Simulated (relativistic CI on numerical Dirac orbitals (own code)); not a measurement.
# What each ingredient does to the levels of Mt⁴⁷⁺

Base calculation: Dirac-Coulomb-Breit CI, orbitals from a KLI potential per configuration, model QED (radiative potential, 1s self-energy scaled to tabulated hydrogen-like ionisation energies), unscaled Slater integrals.

Configurations in the expansion (outside the closed core [Kr] 4d10): 4f¹⁴5s², 4f¹⁴5s5p, 4f¹⁴5s5d, 4f¹⁴5s5f, 4f¹⁴5s5g, 4f¹⁴5p5d, 4f¹³5s²5p, 4f¹⁴5p², 4f¹³5p³, 4f¹⁴5d², 4f¹³5p5d², 4f¹⁴5f², 4f¹³5p5f², 4f¹⁴5p5f, 4f¹³5p²5f. Double excitations out of closed p, d and f shells are left out; levels of such configurations are missing from the list, as are those of other unlisted configurations, and high levels can miss mixing partners.

Variants: (1) P86 correlation estimate; (2) Breit term removed. Shifts of the energy above 4f¹⁴5s² ¹S0, in eV, for the lowest level and the first level of each name with at least 55 % of one term (blank where a level changes its place among those of its configuration and J or its character, or is not in the variant):

```csv
Level,Base,Δ(1),Δ(2)
4f¹⁴5s² ¹S0,0.000,0.000,0.000
4f¹⁴5s5p ³P°0,95.327,+0.284,-1.593
4f¹⁴5s5p ³P°1,102.917,+0.284,-1.561
4f¹⁴5p² ³P0,214.885,+0.536,-3.116
4f¹⁴5s5p ³P°2,326.455,+0.284,+0.758
4f¹⁴5s5p ¹P°1,340.074,+0.285,+0.758
4f¹⁴5p² ³P1,438.717,+0.537,-0.815
4f¹⁴5p² ¹D2,440.247,+0.538,-0.737
4f¹³5s²5p ³D3,451.633,+1.390,-3.666
4f¹³5s²5p ³G3,483.553,+1.390,-2.715
4f¹⁴5s5d ³D1,492.595,+0.550,+1.227
4f¹⁴5s5d ³D2,496.415,+0.563,+1.207
4f¹⁴5s5d ³D3,532.531,+0.550,+1.817
4f¹⁴5s5d ¹D2,539.010,+0.550,+1.753
4f¹⁴5p5d ³F°2,593.814,+0.770,-0.364
4f¹⁴5p² ³P2,670.631,+0.538,+1.495
4f¹⁴5p² ¹S0,677.993,+0.538,+1.464
4f¹³5s²5p ³G5,682.806,+1.391,-1.206
4f¹³5s²5p ³F4,687.060,+1.391,-1.277
4f¹³5s²5p ³D1,713.195,+1.391,-0.505
4f¹⁴5s5f ³F°2,730.227,+1.172,+2.258
4f¹⁴5s5f ³F°3,730.863,+1.170,+2.298
```

At this charge energies of transitions that change n are usually good to better than 1 %, and those within a shell (Δn = 0) to a few per cent.

Ionisation energy from the two ground configurations alone: base 2244.74 eV; P86 correlation estimate 2245.84 eV; Breit term removed 2247.61 eV.

LS names give the leading component of a level, which can be under half, so a name can repeat, a term be missing and a line seem to break the LS rules.

Cost: 3 timed runs behind this took 1.3 to 1.6 s of wall time each, on one thread of Arm Neoverse V2. The hosts were shared with other jobs, which can slow a run.
